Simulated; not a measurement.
Cartesian coordinates (Å):
```xyz
66

Ga    -0.7733     2.0468    -0.8691
P     -2.0623     0.6453     0.5679
P      0.6971     0.6982    -2.0794
P      0.7127     3.4125     0.5868
Ga    -3.5728    -0.7711    -0.8042
Ga    -0.7384    -0.7416    -3.5237
Ga    -0.7400    -0.7392     1.8886
Ga     2.0469    -0.7715    -0.8699
Ga     1.9854     1.9926    -3.6165
Ga     2.0836     2.0832     1.9268
Ga     2.0081     4.8441    -0.8040
P     -2.0699    -2.0731    -2.0381
P      0.6463    -2.0605     0.5688
P      0.6939     0.6907     3.2686
P      3.4130     0.7143     0.5850
P      3.3735     3.3762    -2.0377
Ga    -0.7691    -3.5740    -0.8009
Ga     4.8433     2.0107    -0.8067
P     -4.8062    -2.1638     0.6800
P     -2.0759    -2.0764     3.3069
P      3.4696     3.4660     3.3503
P      3.4743     6.0678     0.7605
Ga    -3.4593    -3.4742    -3.4966
Ga    -3.6201    -3.6166     2.0975
Ga     4.9882     4.9883     2.2604
P     -2.1646    -4.8040     0.6840
P      6.0675     3.4757     0.7587
Ga    -6.3888    -3.5454    -0.6158
P     -4.7368    -4.7399    -1.8798
Ga    -3.5517    -6.3889    -0.6031
H     -1.6253     3.1393    -1.6181
H     -2.7630     1.4813     1.5007
H      0.0114     4.2598     1.5092
H     -4.4714     0.2823    -1.5592
H      0.3263    -1.6562    -4.2544
H     -1.6537     0.3200    -4.2582
H      3.1384    -1.6246    -1.6191
H      3.0958     1.1186    -4.3202
H      1.1078     3.1059    -4.3112
H      1.2079     5.9630    -1.5641
H      1.4832    -2.7588     1.5026
H     -0.0167     1.5144     4.1985
H      1.5210    -0.0262     4.1906
H      4.2608     0.0124     1.5064
H      4.2483     4.2530    -2.7617
H      0.2846    -4.4749    -1.5524
H      5.9616     1.2105    -1.5677
H     -5.5506    -1.3036     1.5526
H     -2.7040    -1.1790     4.2304
H     -1.1759    -2.7115     4.2229
H      2.6749     4.2021     4.2845
H      4.2105     2.6668     4.2767
H      2.7374     7.0039     1.5544
H      4.2846     7.0107     0.0510
H     -2.4563    -4.4478    -4.2427
H     -4.4271    -2.4803    -4.2618
H     -4.3738    -4.3691     3.2582
H      5.8661     5.8650     3.2205
H     -1.3062    -5.5471     1.5594
H      7.0029     2.7375     1.5522
H      7.0111     4.2864     0.0507
H     -7.1938    -2.5135    -1.5084
H     -7.0915    -4.4788     0.4575
H     -5.5644    -5.5692    -2.7087
H     -2.5246    -7.2067    -1.4894
H     -4.4894    -7.0781     0.4755
```
Charge 0, multiplicity 1.

Question: What HOMO, LUMO and total energy does PBE-D3(BJ)/def2-SVP run with an electronic-structure code give?

Answer: 
| Quantity | Result |
|---|---|
| HOMO | -4.86 eV |
| LUMO | -2.92 eV |
| total energy | -34003.5531 Ha |
